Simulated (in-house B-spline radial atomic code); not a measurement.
## PBE0 excitations of Mc³⁺

Method: PBE0. Computed with a B-spline radial code for spherical atoms: linear response of the closed shell [Rn] 5f14 6d10 7s2 with the functional's adiabatic kernel; scalar-relativistic (spin-free one-electron X2C), finite nucleus, no spin-orbit coupling, no double excitations, S, P, D and F terms only; shells from n = 5 respond. Only terms of natural parity with L up to 3 were computed.

The configuration is carried over from the isoelectronic series.

Spin-orbit coupling is strong here, so these LS terms don't match observed levels.

Command:
```bash
python run_td.py task.json out
```
Settings (radii: box in bohr, nucleus in fm):
```
Z                        115
electrons                112
configuration            [Rn] 5f14 6d10 7s2
hamiltonian              x2c
method                   pbe0
box_radius               23.08
rms_radius               6.10357
intervals                71
```

Run time, properties included: 7.7 s on 1 thread of Arm Neoverse N1 (shared host).

The lowest states, in the order of their Tamm-Dancoff energies; the method's threshold (minus the highest occupied level) is 44.20 eV. Labels give the largest channel, * marks a mixed state, and oscillator strengths are full-response dipole values. Semilocal kernels can invert the small singlet-triplet splittings of Rydberg terms. Energies in eV:

| state | full response | Tamm-Dancoff | oscillator strength |
| --- | --- | --- | --- |
| 7s → 7p 3P | 15.848 | 15.936 | - |
| 7s → 7p 1P | 17.966 | 18.158 | 1.11 |
| 6d → 7p 3P | 21.002 | 21.044 | - |
| 6d → 7p 3F | 21.126 | 21.173 | - |
| 6d → 7p 1F | 21.719 | 21.724 | - |
| 6d → 7p 1P | ? | ? | ? |
| 7s → 8s 3S | 26.824 | 26.828 | - |
| 7s → 8s 1S | 27.344 | 27.371 | - |
| 7s → 7d 3D | 28.826 | 28.831 | - |
| 7s → 7d 1D | ? | ? | - |

Task: Where does 6d → 7p 1P lie?

Result: At 22.874 eV in full response, 23.080 eV in Tamm-Dancoff, oscillator strength 1.72.

Task: Where does 7s → 7d 1D lie?

Result: At 29.068 eV in full response, 29.071 eV in Tamm-Dancoff.

Task: How large is the singlet-triplet splitting of 7s → 7p (P terms) in Tamm-Dancoff?

Result: 2.22 eV, from the unrounded values.

Task: What polarisabilities and dispersion coefficient does the method give?

Result: Dipole 9.384 bohr³, quadrupole 23.34 bohr⁵, C6 78.7 hartree·bohr⁶ for two such species.
